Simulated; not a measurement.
A made-up structure of C2H2OSe, closed shell:

```json
{"atom": "O1", "x (Å)": "1.9862", "y (Å)": "-0.5077", "z (Å)": "-0.2997"}
{"atom": "C2", "x (Å)": "0.7114", "y (Å)": "-0.3076", "z (Å)": "-0.1482"}
{"atom": "C3", "x (Å)": "-0.4743", "y (Å)": "-0.1033", "z (Å)": "-0.0971"}
{"atom": "Se4", "x (Å)": "-2.2864", "y (Å)": "0.0034", "z (Å)": "0.0048"}
{"atom": "H5", "x (Å)": "1.0909", "y (Å)": "0.5520", "z (Å)": "0.3424"}
{"atom": "H6", "x (Å)": "-2.3592", "y (Å)": "1.4750", "z (Å)": "-0.0196"}
```

It is relaxed with PBE-D4/def2-SVP and then PBE0-D4/def2-TZVP. Atoms count as bonded within 1.22 times the sum of their covalent radii (H–H: 0.88 Å). The end point is not checked to be a true minimum.

Q: Does its bonding change? (A judgement: the text doesn't fix the answer.)

A: The calculation gives: Yes. Formed: C3–H5; broken: C2–H5.

Where it ends: The first stage lowers the energy by 4.13 eV in 18 steps. It ends as C₂H₂OSe ([O][C][CH][SeH]):
O1  (1.518, -0.865, -1.082)
C2  (0.814, -0.305, -0.360)
C3  (-0.007, 0.319, 0.449)
Se4  (-1.848, -0.070, 0.217)
H5  (0.360, 0.969, 1.230)
H6  (-2.168, 1.064, -0.671)
(Å)

Labels in which every atom is bracketed show which atoms are joined, not bond orders.

For scale, one of the runs: PBE0-D4/def2-TZVP relaxation, 153 basis functions, launched by `dft run in.yaml --threads 2 --pin off --events-out ev --progress --plain --max-ram 4352MiB`. Hardware: 2 CPU threads of an AMD EPYC 9R45, shared host. Wall time about 10 s.
